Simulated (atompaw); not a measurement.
# Np (Z = 93) PAW (atompaw): all-electron and pseudo phase curves

- Element: Np (Z = 93)
- Generator: atompaw 4.2.0.5
- Type: PAW
- Functional: PBE
- Relativity: scalar-relativistic
- Frozen core: [Xe] 4f14 5d10
- Valence charge: 15
- Reference configuration: 5f4 6s2 6p6 6d1 7s0 7p0 (charge +2)
- Partial waves: 6s (bound): rc 1.70 bohr; 7s (bound, empty): rc 3.00 bohr; 6p (bound): rc 2.45 bohr; 7p (bound, empty): rc 3.00 bohr; 6d (bound): rc 2.50 bohr; 6d channel at -0.35 Ry: rc 3.00 bohr; 5f (bound): rc 3.00 bohr; 5f channel at -0.75 Ry: rc 3.00 bohr
- Local potential: bessel scheme, radius 2.20 bohr
- Core correction: smooth core density matched at 2.10 bohr
- Augmentation charge: sinc compensation charge, radius 2.30 bohr; PAW radius 3.00 bohr; waves and projectors: custom rrkj gramschmidtortho

The phase is arctan(r·u′/u) with u = r·R(r), unwrapped; energies in Ry, scanned from -7 to 5 Ry. A pole is an energy at which the radial function vanishes at the test radius. The pseudo phase is shifted by a multiple of π to meet the all-electron one at the reference energy, and phase errors are pseudo minus all-electron; the curves can meet again beyond the range given. Levels narrower than the energy grid can be missing from the lists of poles.

Question: For each channel, where are the poles, and over which energies does the pseudopotential scatter like the atom?

Answer:

| channel | radius (bohr) | reference energy (Ry) | poles, all-electron | poles, pseudo | unbroken range about the reference energy with phases within 0.05 rad | phase error 1 Ry above the reference energy (rad) |
| --- | --- | --- | --- | --- | --- | --- |
| s | 3.02 | -1.11 | -4.60, 1.37 | -4.60, 0.92 | below 1.0 | -0.021 |
| p | 3.02 | -0.75 | -2.53, 3.16 | -2.53, 2.68 | below 3.1 | -0.018 |
| d | 3.02 | -1.05 | -0.16 | -0.16, 4.84 | below 1.9 | +0.000 |
| f | 3.02 | -1.29 | -1.20, 2.87 | -1.20 | below 0.2 | +0.003 |

Phases in the f channel:

| E (Ry) | all-electron | pseudo |
| --- | --- | --- |
| -7.00 | 1.441 | 1.446 |
| -6.76 | 1.439 | 1.443 |
| -6.52 | 1.436 | 1.441 |
| -6.28 | 1.433 | 1.438 |
| -6.04 | 1.430 | 1.435 |
| -5.80 | 1.427 | 1.432 |
| -5.56 | 1.424 | 1.429 |
| -5.32 | 1.420 | 1.425 |
| -5.08 | 1.416 | 1.421 |
| -4.84 | 1.412 | 1.417 |
| -4.60 | 1.407 | 1.412 |
| -4.36 | 1.402 | 1.407 |
| -4.12 | 1.397 | 1.401 |
| -3.88 | 1.391 | 1.395 |
| -3.64 | 1.384 | 1.388 |
| -3.40 | 1.376 | 1.380 |
| -3.16 | 1.367 | 1.371 |
| -2.92 | 1.356 | 1.360 |
| -2.68 | 1.343 | 1.347 |
| -2.44 | 1.327 | 1.331 |
| -2.20 | 1.306 | 1.310 |
| -1.96 | 1.275 | 1.278 |
| -1.72 | 1.217 | 1.220 |
| -1.48 | 1.009 | 1.012 |
| -1.24 | -1.462 | -1.462 |
| -1.00 | -1.751 | -1.751 |
| -0.76 | -1.835 | -1.835 |
| -0.52 | -1.900 | -1.900 |
| -0.28 | -1.975 | -1.972 |
| -0.04 | -2.079 | -2.068 |
| 0.20 | -2.247 | -2.211 |
| 0.44 | -2.559 | -2.448 |
| 0.68 | -3.134 | -2.852 |
| 0.92 | -3.780 | -3.403 |
| 1.16 | -4.163 | -3.862 |
| 1.40 | -4.362 | -4.137 |
| 1.64 | -4.478 | -4.298 |
| 1.88 | -4.553 | -4.399 |
| 2.12 | -4.606 | -4.468 |
| 2.36 | -4.647 | -4.517 |
| 2.60 | -4.680 | -4.554 |
| 2.84 | -4.709 | -4.584 |
| 3.08 | -4.734 | -4.607 |
| 3.32 | -4.758 | -4.626 |
| 3.56 | -4.782 | -4.643 |
| 3.80 | -4.807 | -4.657 |
| 4.04 | -4.834 | -4.669 |
| 4.28 | -4.866 | -4.680 |
| 4.52 | -4.905 | -4.690 |
| 4.76 | -4.957 | -4.699 |
| 5.00 | -5.032 | -4.707 |

Timing: the atompaw run behind this needed 9.2 s of wall time on one thread (processor not recorded).
